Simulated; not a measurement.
Results of a calculation; reference values are marked as such.
The protactinium ion Pa11+, 80 electrons, occupied as [Hg]. Code: a radial shooting solver on a logarithmic mesh with Libxc functionals. Model: scalar-relativistic Kohn-Sham, PBE, spin-unpolarised, spherical densities, finite nucleus; Fermi nuclear charge, rms radius 5.6995 fm.

Radial electron density D(r) = 4 pi r^2 rho(r):

r (bohr)  D(r) (e/bohr)
0.00117           25.53
0.001572          36.94
0.002131          52.50
0.002865          71.35
0.003883          93.10
0.005221          113.3
0.007075          127.7
0.009513          130.5
0.01289           122.5
0.01747           115.1
0.02349           126.3
0.03184           158.5
0.0428            178.3
0.05801           158.9
0.07799           141.1
0.1057            165.0
0.1421            158.0
0.1926            107.9
0.259             115.2
0.3509            109.7
0.4718            57.21
0.6395            37.81
0.8597            28.13
1.165             11.72
1.567             3.076
2.123            0.3732
2.854           0.01285

D(r) has 4 maxima, at r = 0.00878, 0.0431, 0.120, 0.297 bohr, and minima at 0.0176, 0.0761, 0.212 bohr, inside which lie 1.85, 10.88, 30.05 electrons.

Time and hardware: the calculation behind this took 0.13 s of wall time on one thread (processor not recorded).
